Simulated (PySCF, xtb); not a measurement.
Al(H)2(F)(AsH3) (AlAsFH5), SMILES [AsH3].[F][AlH2] (of its parts, which are bonded in the computed structure), neutral, multiplicity 1.

GFN2-xTB run with xtb at its own geometry gives an orbital gap of 4.90 eV and a dipole moment of 3.00 D.

Geometry optimised at B3LYP-D3(BJ)/def2-SVP.

What does PySCF with M06-2X/def2-TZVPD give? (The exact figures need the calculation; the answer reports its results.)

gap 9.13 eV (levels -9.23 and -0.11 eV), dipole 4.23 D.
